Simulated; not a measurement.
A set of 12 reactions (ligand exchange), with CCSD(T)/CBS values in kJ/mol:

| reaction | ΔE |
| --- | --- |
| `F[SiH2]C(F)[SiH3]` + `COCS` → `COCS[SiH3]` + `FC[SiH2]F` | -69.6 |
| `F[SiH2]NP` + PH₃ → `PP` + `N[SiH2]F` | -23.7 |
| `[SiH3][GeH2][B](Cl)Cl` + H–F → `[F][GeH2][SiH3]` + `ClBCl` | -41.5 |
| `[SiH3][GeH2][B](Cl)Cl` + `[OH][In]([SH])[O][SiH3]` → `[SiH3][O][In]([SH])[O][SiH3]` + `Cl[B](Cl)[GeH3]` | -76.0 |
| `[Cl][GeH2][Cl]` + `O[SiH2]F` → `F[SiH2][O][GeH2][Cl]` + HCl | 21.5 |
| `BB1CO1` + `C[NH][ZnH]` → `B[N](C)[ZnH]` + `B1CO1` | -167.1 |
| `[OH][In]([F])[F]` + CH₃OH → `C[O][In]([F])[F]` + H₂O | 3.5 |
| `[F][GeH]([Cl])[Br]` + `[SiH3]N[SiH3]` → `[F][GeH]([Cl])[N]([SiH3])[SiH3]` + HBr | 37.5 |
| `O[Si]S` + HCl → `S[Si]Cl` + H₂O | -11.4 |
| `F[SiH2][AlH][NH][SiH3]` + `C=N` → `C=N[SiH2]F` + `[AlH2][NH][SiH3]` | -60.1 |
| `Cl[SiH2][GeH3]` + `N=C=S` → `S=C=[N][GeH3]` + `[SiH3]Cl` | -34.9 |
| `OCB(F)[SiH2]Cl` + `CNC(C)C` → `CC(C)N(C)[SiH2]Cl` + `OCBF` | -95.0 |

Isolated molecules relaxed with PBE0-D4/def2-TZVP; ΔE leaves out vibrations. CCSD(T)/CBS adds triple-zeta CCSD(T) − MP2 to the extrapolated MP2 energy (def2 sets, frozen cores). Small cases extrapolate CCSD(T) itself. Functionals use def2-TZVPP. B3LYP here is the variant with VWN-RPA as its local correlation; programs differ in this. def2 core potentials past Kr. For Br, Ge, In outer-core shells are correlated without core-valence functions, which leaves a few kJ/mol of doubt a bond. Scalar relativity is left out up to krypton. One conformer a species, not always the lowest.

(1) Give the mean, mean absolute and largest difference (level minus CCSD(T)/CBS, kJ/mol) for: PBE-D4, r2SCAN-D4, PBE0-D4, B3LYP-D4, ωB97M-V, B2PLYP, PBE, r2SCAN, B3LYP, HF/def2-TZVPP, MP2/def2-TZVPP, HF/def2-QZVPP, SCS-MP2/def2-QZVPP, HF/CBS(def2). (Estimate.)

The largest T1 diagnostic in the set is 0.019, for `N=C=S` (customary mark 0.02).

CCSD(T)/CBS is a level of theory with its own doubt, and the functionals carry their triple-zeta basis error, so these figures describe this set and don't rank the functionals.

Results:

(1) The calculation gave: 
```csv
level,mean,mean absolute,largest
PBE-D4,8.5,10.8,25.3
r2SCAN-D4,2.7,5.6,-11.3
PBE0-D4,5.8,7.7,15.1
B3LYP-D4,1.1,3.9,-15.4
ωB97M-V,0.3,4.3,-14.6
B2PLYP,-0.4,5.6,-21.4
PBE,9.7,13.3,25.9
r2SCAN,3.0,6.5,-13.8
B3LYP,2.8,8.5,-28.8
HF/def2-TZVPP,-6.2,16.5,-49.9
MP2/def2-TZVPP,-4.1,5.0,-12.2
HF/def2-QZVPP,-7.2,17.1,-53.4
SCS-MP2/def2-QZVPP,-4.8,6.5,-15.9
HF/CBS(def2),-7.4,17.2,-53.9
```

Wall times of runs on species here (2 to 19 atoms): PBE-D4/def2-TZVPP single point (45 runs), 0.2 to 21 s each on 2 to 4 threads, plus one NVIDIA H100 GPU for 4 of the runs; r2SCAN-D4/def2-TZVPP single point (45 runs), 0.45 to 21 s each on 2 to 4 threads, plus one NVIDIA H100 GPU for 4 of the runs; CCSD(T)/def2-QZVPP single point (17 runs), 0.75 s to 9 min each on 2 to 4 threads, plus one NVIDIA H100 GPU for 6 of the runs; PBE0-D4/def2-TZVP vibrational analysis (36 runs), 0.8 s to 5.3 min each on 2 to 4 threads, plus one NVIDIA H100 GPU for one of the runs. They ran on various AMD EPYC, Arm Neoverse and Intel Xeon processors (where recorded). Some hosts and some GPUs were shared with other jobs. The program was a development build.
